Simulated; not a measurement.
The numbers below are computed, except where a source is named.
All-electron atom: the astatine ion At2+ in [Hg] 6p3. Code: a radial shooting solver on a logarithmic mesh with Libxc functionals. Model: Dirac Kohn-Sham, exchange-only PBE, spin-unpolarised, spherical densities, finite nucleus; open shells fill j = l - 1/2 first; Fermi nuclear charge, rms radius 5.5391 fm.

Unscreened Slater integrals over Kohn-Sham orbitals (hartree). Large and small components are both included.

integral,value
"F0(6p3/2,6p3/2)",0.36345
"F2(6p3/2,6p3/2)",0.19809
"F0(6p3/2,6p1/2)",0.38282
"G2(6p3/2,6p1/2)",0.20104
"F0(6p3/2,6s1/2)",0.40496
"G1(6p3/2,6s1/2)",0.23955
"F0(6p3/2,5d5/2)",0.44767
"F2(6p3/2,5d5/2)",0.14020
"G1(6p3/2,5d5/2)",0.047196
"G3(6p3/2,5d5/2)",0.042365
"F0(6p1/2,6p1/2)",0.40708
"F0(6p1/2,6s1/2)",0.43569
"G1(6p1/2,6s1/2)",0.29339
"F0(6p1/2,5d5/2)",0.49400
"G3(6p1/2,5d5/2)",0.064127
"F0(6s1/2,6s1/2)",0.47330
"F0(6s1/2,5d5/2)",0.55803
"G2(6s1/2,5d5/2)",0.11331
"F0(5d5/2,5d5/2)",0.79279
"F2(5d5/2,5d5/2)",0.41737
"F4(5d5/2,5d5/2)",0.28078

The calculation behind this needed 0.19 s (wall time) on one thread (processor not recorded).
